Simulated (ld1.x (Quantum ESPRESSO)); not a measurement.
## Bk (Z = 97): variants of one TM potential

Base potential:

- Element: berkelium
- Generator: ld1.x (Quantum ESPRESSO) 7.5
- Type: norm-conserving Troullier–Martins (Kleinman–Bylander form)
- Functional: LDA (PZ)
- Relativity: scalar-relativistic
- Frozen core: [Rn]
- Valence charge: 11
- Reference configuration: 5f9 6d0 7s2 7p0
- Partial waves: 7s (bound): rc 2.45 bohr; 7p (bound, empty): rc 3.85 bohr; 6d (bound, empty): rc 2.60 bohr; 5f (bound): rc 1.55 bohr
- Local potential: the f channel
- Core correction: a·sin(br)/r model core inside 1.35 bohr

All-electron outer shells of the reference configuration (LDA (PZ), scalar-relativistic, ld1.x):

```csv
shell,level (eV),outermost node (bohr),outermost maximum (bohr)
6s,-54.72,0.70,1.21
6p,-23.93,0.80,1.47
7s,-4.14,1.59,3.28
5f,-3.73,0.39,0.89
6d,-1.08,0.96,2.43
7p,-0.95,2.08,5.08
```

Cutoffs, loose and tight: the cutoffs (Ry, on a coarse ladder) from which the occupation-weighted sum of valence levels, in a spherical-Bessel basis at the reference potential, stays within 10 and 1 mRy of its value at 400 Ry. They do not see the model core or the augmentation charge, which bear on the density cutoff. Test errors are all-electron minus pseudo excitation energies from the reference, over the configurations 5f9 6d0 7s1 7p0; 5f9 6d0 7s0 7p0; 5f8 6d0 7s0 7p0; 5f9 6d0 7s1.5 7p0; 5f10 6d0 7s0 7p0; 5f9 6d0.5 7s1.5 7p0; 5f8 6d0 7s2 7p0 (two spin-polarised tests are not counted in the largest error). A dash means not determined; rows that change the core or the reference have their own tests.

A true bound ghost makes a file unfit for plane-wave use even where its test errors are small: the radial tests pick states by their node count and pass the ghost by. Where a test does run into it, the solver fails or the error is huge.

```csv
change,outcome,"cutoff, loose","cutoff, tight",bound ghosts,largest test error (meV)
base,generated,120 Ry,160 Ry,"s, p, d",-993
core correction a·sin(br)/r model core inside 1.90 bohr,generated,120 Ry,160 Ry,"s, p, d",-980
wave 7p (bound): rc 3.85 bohr becomes 7p (bound): rc 2.96 bohr,generated,120 Ry,160 Ry,"s, p, d",-993
"core [Xe] 4f14 5d10, valence charge 19; reference 5f9 6s2 6p6 6d0 7s2 7p0; waves now 6s (bound): rc 1.75 bohr; 6p (bound): rc 1.60 bohr; 5f (bound): rc 1.35 bohr; 6d (bound): rc 3.90 bohr; local potential the d channel; core correction none",failed: run_pseudo: Errors in PS-KS equation,–,–,–,–
functional PBE,generated,120 Ry,160 Ry,"s, p, d",-970
wave 6d (bound): rc 2.60 bohr becomes 6d (bound): rc 2.88 bohr,generated,120 Ry,160 Ry,"s, p, d",-993
"type ultrasoft; waves now 7s (bound): rcut 2.15, rcutus 2.45 bohr; 7s channel at 0.05 Ry: rcut 2.15, rcutus 2.45 bohr; 7p (bound): rcut 3.35, rcutus 3.85 bohr; 7p channel at 1.35 Ry: rcut 3.35, rcutus 3.85 bohr; 6d (bound): rcut 2.25, rcutus 2.60 bohr; 6d channel at 0.65 Ry: rcut 2.25, rcutus 2.60 bohr; 5f (bound): rcut 1.35, rcutus 1.55 bohr; 5f channel at 2.2 Ry: rcut 1.35, rcutus 1.55 bohr; local potential all-electron potential smoothed inside 3.00 bohr (lloc = -1); augmentation PSQ, radius 1.40 bohr",failed: run_pseudo: Errors in PS-KS equation,–,–,–,–
wave 7s (bound): rc 2.45 bohr becomes 7s (bound): rc 1.80 bohr,failed: run_pseudo: Errors in PS-KS equation,–,–,–,–
```

Task: What comes out with this change to the base: reference 5f9 6d0 7s1.5 7p0?

Result: outcome: generated; cutoff, loose: 120 Ry; cutoff, tight: 160 Ry; bound ghosts: s, p, d; largest test error (meV): -64 over the solved tests; 1 of 9 tests not solved or not reliable.

Task: What comes out with this change to the base: local potential the s channel?

Result: outcome: generated; cutoff, loose: 120 Ry; cutoff, tight: 180 Ry; bound ghosts: none; largest test error (meV): -1506.

Task: What comes out with this change to the base: wave 5f (bound): rc 1.55 bohr becomes 5f (bound): rc 1.88 bohr?

Result: outcome: generated; cutoff, loose: 100 Ry; cutoff, tight: 160 Ry; bound ghosts: s, p; largest test error (meV): -1009.

Run times: 11 timed runs behind this (3 unconverged or failed) lasted 0.66 to 5.3 s of wall time each (median 3.2 s), on one thread (processor not recorded).
